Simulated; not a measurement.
One geometry of `C=C(F)C(F)=C(F)F`, several functionals.

```yaml
crystal:
  periodic: [false, false, false]
  atoms:
    - {symbol: C, position_ang: [1.470068, 0.167439, -1.184976]}
    - {symbol: C, position_ang: [0.714451, -0.263378, -0.186314]}
    - {symbol: F, position_ang: [1.134780, -1.235429, 0.628151]}
    - {symbol: C, position_ang: [-0.605700, 0.239397, 0.138972]}
    - {symbol: F, position_ang: [-1.052324, 1.212678, -0.660835]}
    - {symbol: C, position_ang: [-1.409650, -0.152169, 1.127672]}
    - {symbol: F, position_ang: [-2.588081, 0.375601, 1.328401]}
    - {symbol: F, position_ang: [-1.139332, -1.082690, 1.998949]}
    - {symbol: H, position_ang: [1.113345, 0.953863, -1.832468]}
    - {symbol: H, position_ang: [2.445342, -0.266511, -1.354753]}
basis:
  gaussian: {orbitals: def2-TZVPP}
hamiltonian: {xc: {name: CAM-B3LYP}, dispersion: d4}
output: {orbitals: {seedname: orbitals}}
```

```sh
$ dft run in.yaml --threads 8 --pin off --events-out ev --progress --plain --max-ram 18278MiB
```

It prints (some lines left out):

```
Functional definition: CAM-B3LYP
1462 factors; their error is unknown
306 factors; integrals over basis functions are off by at most 1.1e-5 eV
mean field evaluation 1: about -15042.2517 eV, gradient 5.4e1 eV
mean field evaluation 2: about -15041.2379 eV, gradient 5.8e1 eV
mean field evaluation 4: about -15047.7947 eV, gradient 3.3e0 eV
mean field evaluation 8: about -15047.8095 eV, gradient 9.6e-2 eV
mean field evaluation 16: about -15047.8377 eV, gradient 2.7e-4 eV
mean field -15047.83773493 eV, -552.9978369681 hartree, gradient 4.0e-5 eV, S^2 0.000000; 0 other end points of the search recorded, 0 dependent functions left out
reference -15047.83785075 eV, -552.9978412243 hartree; 31, 31 occupied and 245, 245 virtual orbitals, 1462 factors
Total energy: -15048.01056972 eV, -553.0041885293 hartree
```

Run time 2.6 s (8 threads of an Arm Neoverse V1 on a shared host); peak host memory 0.86 GiB.

Changing it to `hamiltonian: {xc: r2scan, dispersion: d4}` and forces (abridged; 3.7 s):

```
Functional definition: r2SCAN
mean field evaluation 16: about -15045.6848 eV, gradient 2.8e-3 eV
mean field -15045.68479783 eV, -552.9187179888 hartree, gradient 5.9e-5 eV, S^2 0.000000
Total energy: -15045.73798413 eV, -552.9206725491 hartree
Atom 0 force     0.211892     0.096407    -0.252650 eV/Å
Atom 1 force    -0.346558     0.236692    -0.032657 eV/Å
Atom 2 force     0.091469    -0.274238     0.248373 eV/Å
Atom 3 force     0.421850    -0.218646    -0.038258 eV/Å
Atom 4 force    -0.141154     0.268578    -0.208410 eV/Å
Atom 5 force     0.031321     0.009429    -0.032260 eV/Å
Atom 6 force    -0.340232     0.158738     0.050911 eV/Å
Atom 7 force     0.089751    -0.264558     0.238736 eV/Å
Atom 8 force     0.005787    -0.022056     0.020814 eV/Å
Atom 9 force    -0.024125     0.009654     0.005400 eV/Å
Dipole moment:     0.073324     0.045981    -0.101443 e Å
```

The same input with `hamiltonian: {xc: lda}` (abridged; 1 s):

```
Functional definition: SPW92
mean field evaluation 16: about -14945.9814 eV, gradient 3.7e-3 eV
mean field -14945.98138456 eV, -549.2546851327 hartree, gradient 2.6e-5 eV, S^2 0.000000
Total energy: -14945.98141581 eV, -549.2546862809 hartree
```

Changing it to `hamiltonian: {xc: {name: BHLYP}, dispersion: d4}` (abridged; 2.4 s):

```
Functional definition: BHLYP
mean field evaluation 16: about -15045.8174 eV, gradient 4.6e-4 eV
mean field -15045.81736772 eV, -552.9235898423 hartree, gradient 6.2e-5 eV, S^2 0.000000
Total energy: -15046.04494226 eV, -552.9319530526 hartree
```

The same input with `hamiltonian: {xc: {name: r2SCAN0}, dispersion: d4}` (abridged; 3.8 s):

```
Functional definition: r2SCAN0
mean field evaluation 16: about -15043.5617 eV, gradient 5.3e-4 eV
mean field -15043.56169113 eV, -552.8406952568 hartree, gradient 2.5e-5 eV, S^2 0.000000
Total energy: -15043.62253756 eV, -552.8429313218 hartree
```

The same input with `hamiltonian: {xc: {name: PBE-QIDH}}` (abridged; 5.5 s):

```
Functional definition: PBE-QIDH
mean field evaluation 16: about -15018.7290 eV, gradient 7.5e-4 eV
mean field -15018.72899938 eV, -551.9281106671 hartree, gradient 5.2e-6 eV, S^2 0.000000
8 core orbitals not correlated: weight in the atoms' cores, before any rotation towards them, 1.000 or more for the frozen orbitals, at most 0.000 for the correlated occupied ones
second order -48.61929567 eV of doubles, -0.00000000 eV of singles
Total energy: -15034.93544156 eV, -552.5236864320 hartree
```
